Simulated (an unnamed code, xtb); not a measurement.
**Relative energy of two structures of CH2GeNSb**

Structure X is a singlet given by its coordinates and structure Y is a singlet given by its coordinates. Both are isolated molecules in the gas phase, relaxed with r2SCAN-D4/def2-SVP.

X (Å):

```json
{"atom": "C", "x (Å)": "0.5297", "y (Å)": "-0.4806", "z (Å)": "0.2335"}
{"atom": "Ge", "x (Å)": "0.2862", "y (Å)": "-0.9509", "z (Å)": "-2.1061"}
{"atom": "N", "x (Å)": "-0.3900", "y (Å)": "-1.3368", "z (Å)": "-0.2175"}
{"atom": "Sb", "x (Å)": "0.8884", "y (Å)": "1.2649", "z (Å)": "-0.9489"}
{"atom": "H", "x (Å)": "-0.3684", "y (Å)": "-2.2719", "z (Å)": "0.2082"}
{"atom": "H", "x (Å)": "1.1989", "y (Å)": "-0.7810", "z (Å)": "1.0623"}
```

Close contacts (Å): C1–N3 1.34, C1–Sb4 2.14, Ge2–N3 2.04, Ge2–Sb4 2.57, C1–H6 1.11, N3–H5 1.03.

Y (Å):

```xyz
6

C     0.4318   -0.3303   -0.7068
Ge   -0.7859    0.5939   -2.0046
N     0.8026    0.2381    0.4617
Sb    1.1255    1.9479   -0.9936
H     0.9421   -1.2617   -1.0314
H     1.6205   -0.2312    0.8789
```

Close contacts (Å): C1–Ge2 2.01, C1–N3 1.35, C1–Sb4 2.40, Ge2–Sb4 2.55, N3–Sb4 2.27, C1–H5 1.11, N3–H6 1.03.

Energies in hartree; the thermal terms are from r2SCAN-D4/def2-SVP harmonic frequencies (ideal gas, rigid rotor, one conformer each, 298.15 K, 1 atm) and include the zero-point energy:

```
                               X            Y
E, CCSD(T)/def2-SVP  −2408.387638  −2408.371513
    E, MP2/def2-SVP  −2408.341458  −2408.326364
  E, MP2/def2-TZVPP  −2409.046802  −2409.032608
  zero-point energy      0.031271      0.031103
       H(298 K) − E      0.037098      0.036943
       G(298 K) − E      0.000623      0.000440
```

Q: Correct the CCSD(T) difference for the basis set by the MP2 change, then work out ΔE, ΔE₀, ΔH and ΔG for X → Y in kcal/mol (1 Eh = 627.51 kcal/mol) and the equilibrium ratio [Y]/[X].

A: 1. Differences Y − X: CCSD(T) +0.016125, MP2 in the small set +0.015094, MP2 in the large set +0.014194 Eh.
2. ΔE = +0.016125 + (+0.014194 − (+0.015094)) = +0.015225 Eh = +9.55 kcal/mol.
3. ΔE₀ = ΔE + ΔZPE = +0.015225 + (−0.000168) Eh = +9.45 kcal/mol.
4. ΔH = ΔE + (−0.000155) Eh = +9.46 kcal/mol.
5. ΔG = ΔE + (−0.000183) Eh = +9.44 kcal/mol, so ΔS = (ΔH − ΔG)/T = +0.2 J/(mol K).
6. kT = 0.9442 mEh, so K = [Y]/[X] = exp(−ΔG/kT) = exp(−15.93) ≈ 1.2 × 10^−7.

Structure X is favoured at this temperature. An error of 1 kcal/mol in ΔG would change K by a factor of 5.4. Large T1 diagnostics make the coupled-cluster value less sure. Mirror images and further conformers aren't counted.

Other levels gave ΔE = +6.0 (GFN2-xTB); +10.2 (HF/STO-3G, GFN2-xTB geometries); +10.1 (r2SCAN-D4/def2-SVP//GFN2-xTB); +10.9 (r2SCAN-D4/def2-SVP); +10.5 (HF/def2-SVP); +9.5 (MP2/def2-SVP); +10.1 (CCSD(T)/def2-SVP) kcal/mol. The correlated steps freeze 15 core orbitals; the filled d shell of Ge and Sb is correlated, in a basis made for valence electrons. Atoms past krypton carry core potentials in the def2 sets, without spin–orbit terms. Programs: unnamed code, xtb 6.7.1.

Wall time of the runs with 6 atoms in the input: unnamed code (12 runs), 1.1 s to 1.8 min each. They ran on one thread of Intel Xeon Platinum 8488C (Sapphire Rapids). The hosts were shared, so the times are rough. The unnamed code was a development build.
